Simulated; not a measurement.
The numbers below are computed, except where a source is named.
Fractional charge and spin in the 6d shell of seaborgium: the spin-up occupation runs from 1 to 2 and the spin-down occupation from 1 to 2; the fullest corner is Sg, [Rn] 5f14 7s2 6d(up 2, down 2). Code: a radial shooting solver on a logarithmic mesh with Libxc functionals. Model: scalar-relativistic Kohn-Sham, LDA (Slater exchange, Perdew-Wang correlation), spin-polarised, spherical densities, finite nucleus; Fermi nuclear charge, rms radius of each element as measured or else 0.836 A^(1/3) + 0.57 fm. Energy (eV) minus the two flat planes that join the four corners (they meet along the diagonal where the two added fractions sum to one electron); zero is where a piecewise linear energy would lie.

\begin{tabular}{lrrrrr}
down \ up & 1 & 1.25 & 1.5 & 1.75 & 2 \\ \hline
1 & 0.000 & -0.886 & -1.170 & -0.869 & 0.000 \\
1.25 & -0.886 & -1.137 & -0.805 & 0.094 & -0.759 \\
1.5 & -1.170 & -0.805 & 0.125 & -0.698 & -0.997 \\
1.75 & -0.869 & 0.094 & -0.698 & -0.967 & -0.735 \\
2 & 0.000 & -0.759 & -0.997 & -0.735 & 0.000 \\
\end{tabular}

Corners above the fullest one (they belong to Sg+ and the next ion): (up 2, down 1) 7.749 eV, (up 1, down 2) 7.749 eV, (up 1, down 1) 24.692 eV. With half an added electron in each spin the energy lies 0.125 eV from the planes, and with half an added electron in spin up alone -1.170 eV. The planes are only a guide here: the flat-plane condition holds for ground states with one frontier orbital, while this shell is degenerate and averaged over m.

Run times: 15 timed runs behind this took 0.46 to 0.5 s of wall time each (median 0.47 s), on one thread (processor not recorded).
